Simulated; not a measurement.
Reaction (substitution at a C–Si bond): `O=COC[SiH2]Cl` + CH₃OH → `COCOC=O` + `[SiH3]Cl`

Computed with an electronic-structure code on PBE0-D4/def2-TZVP structures; ΔE is electronic, products minus reactants. CBS: MP2 limit from def2 TZ/QZ plus the TZ coupled-cluster correction, frozen cores. This one scheme is used for every species. DFT in def2-TZVPP. One conformer a species, not always the lowest.

```json
{"level": "BLYP", "ΔE (eV)": "0.27"}
{"level": "MP2/def2-TZVPP", "ΔE (eV)": "0.35"}
```

Question: What does CCSD(T)/CBS give? (Best estimate.)

Answer: Computed: +0.36 eV. The listed levels differ from it by -0.09, -0.01 eV.

Largest T1 diagnostic among the species: 0.014.

In def2-TZVPP, CCSD(T) changes the Hartree–Fock value by +0.16 eV (the triples alone add +0.01 eV) and MP2 changes it by +0.21 eV. The D4 term adds +0.06 eV with B3LYP and +0.03 eV with PBE0; it sums over pairs of atoms, weighted by their polarisabilities, and B3LYP, whose exchange is more repulsive, gets the larger term. From BLYP to BHLYP (50 % exact exchange), in def2-TZVPP and without D4, ΔE moves by −0.04 eV.

B3LYP here is the variant with VWN-RPA as its local correlation; programs differ in this.

CCSD(T)/CBS has its own doubt, a few kJ/mol and more with outer-core shells, so smaller differences from it don't rank the levels.

Wall-clock times of runs on species here (5 to 12 atoms): PBE0-D4/def2-TZVPP single point (4 runs), 1.1 to 4.4 s each; PBE0-D4/def2-TZVP relaxation (4 runs), 5.5 to 46 s each; PBE0-D4/def2-TZVP vibrational analysis (4 runs), 13 s to 4.7 min each; CCSD(T)/def2-TZVPP single point (4 runs), 2.6 s to 5.5 min each. They ran on 2 to 4 threads of Arm Neoverse V1 (where recorded). Some hosts were shared, and the program was a development build.
